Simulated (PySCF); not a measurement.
**Two-component Hartree-Fock for Ac⁸⁵⁺ (actinium, charge +85)**

Start: [He] 2s2. Calculated with PySCF 2.14 in an uncontracted even-tempered set (16 s from 84 bohr⁻², ratio 2.4; 13 p from 110 bohr⁻², ratio 2.4; 5 d from 340 bohr⁻², ratio 2.6; 4 f from 510 bohr⁻², ratio 2.6): generalised Hartree-Fock with the X2C-1e Hamiltonian and a Gaussian nucleus; one run each with spin-orbit coupling (SO) switched off, then screened by Boettger's factors.

| spinor shell | electrons | ε, spin-free (eV) | ε, screened SO (eV) | weight of nominal j (screened SO) | rms radius, screened SO (bohr) |
| --- | --- | --- | --- | --- | --- |
| 1s1/2 | 2 | -119112.0 | -119112.0 | 1.000 | 0.0160 |
| 2s1/2 | 2 | -29908.4 | -29908.4 | 1.000 | 0.0625 |

```tsv
quantity	spin-free	screened SO
E (hartree)	-11129.92443	-11129.92443
M_J	0	0
⟨J²⟩	0.000	0.000
⟨L²⟩	0.000	0.000
⟨S²⟩	0.000	0.000
```

Breit and QED terms are absent; they matter most for the inner s and p1/2 levels.

Densities and radii are taken from the X2C orbitals without a picture-change correction, which distorts them close to the nucleus.

Without spin-orbit coupling the j labels of p, d and f shells carry no meaning; the spin-free column gives the mean over the occupied spinors of each nl shell.
